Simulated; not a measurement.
The protactinium ion Pa2+, configuration [Rn] 5f2 6d1.

Calculated with a radial shooting solver on a logarithmic mesh with Libxc functionals: Dirac Kohn-Sham, OLYP, spin-unpolarised, spherical densities, point nucleus; open shells fill j = l - 1/2 first.

Energy parts (eV):
total: -743149.77
kinetic: 906618.67
electron-nucleus: -1913580.45
Hartree: 276818.30
exchange-correlation: -13006.29

Orbitals (lengths in bohr, moments of r in powers of bohr; <r^-3> diverges for s and p1/2; r(max) is where P^2 peaks):
orbital  occ.  eigenvalue (eV)   <1/r>  <r^-3>    r(max)       <r^4>  small-component weight
1s1/2       2        -112796.8   120.7       -  0.008272   2.071e-07                1.24e-01
2s1/2       2        -20996.84   30.41       -   0.04933  0.00002827                2.93e-02
2p1/2       2        -20235.23   30.29       -   0.03532  0.00001625                2.94e-02
2p3/2       4        -16608.58   22.50   33950   0.04413  0.00003016                2.49e-02
3s1/2       2        -5290.533   11.07       -    0.1392    0.001007                1.00e-02
3p1/2       2        -4945.785   10.96       -    0.1289   0.0008565                9.97e-03
3p3/2       4        -4112.320   8.903    8382    0.1465    0.001345                8.67e-03
3d3/2       4        -3566.969   8.809    1491    0.1127   0.0008533                8.56e-03
3d5/2       6        -3396.791   8.389    1155    0.1174   0.0009715                8.23e-03
4s1/2       2        -1347.374   4.742       -    0.3100     0.02057                3.62e-03
4p1/2       2        -1192.850   4.627       -    0.3061     0.02104                3.52e-03
4p3/2       4        -976.5502   3.918    2197    0.3403     0.03179                3.01e-03
4d3/2       4        -730.5052   3.738   365.7    0.3282     0.03361                2.81e-03
4d5/2       6        -690.5778   3.590   275.7    0.3381     0.03771                2.68e-03
4f5/2       6        -367.1642   3.319   67.48    0.2883     0.04124                2.34e-03
4f7/2       8        -356.8555   3.264   63.24    0.2926     0.04363                2.29e-03
5s1/2       2        -306.3770   2.093       -    0.6468      0.3800                1.15e-03
5p1/2       2        -247.0084   1.980       -    0.6666      0.4610                1.05e-03
5p3/2       4        -196.5746   1.718   510.2    0.7386      0.7038                8.83e-04
5d3/2       4        -109.9588   1.494   69.42    0.8018       1.231                6.94e-04
5d5/2       6        -102.5141   1.439   51.61    0.8256       1.400                6.57e-04
5f5/2       2         -15.2183  0.8849   5.106     1.098       17.94                2.70e-04
5f7/2       0         -14.4858  0.8613   4.640     1.121       20.54                2.58e-04
6s1/2       2         -58.1540  0.8801       -     1.386       9.250                2.76e-04
6p1/2       2         -41.1826  0.7787       -     1.517       14.96                2.20e-04
6p3/2       4         -32.8996  0.6742   81.11     1.708       24.74                1.72e-04
6d3/2       1         -14.0756  0.4588   6.091     2.270       130.6                8.04e-05
6d5/2       0         -13.4361  0.4389   4.397     2.358       153.6                7.39e-05
7s1/2       0         -14.4243  0.3411       -     3.342       331.8                4.79e-05
7p1/2       0         -10.9823  0.2838       -     4.003       637.8                3.31e-05
7p3/2       0          -9.9166  0.2571   10.96     4.452       898.0                2.80e-05

The highest occupied level is 6d3/2 at -14.076 eV. The configuration is held as typed, so some empty levels lie below it. The density falls to 0.001 e/bohr^3 at r = 4.08 bohr.

The calculation behind this took 0.22 s of wall time on one thread (processor not recorded).
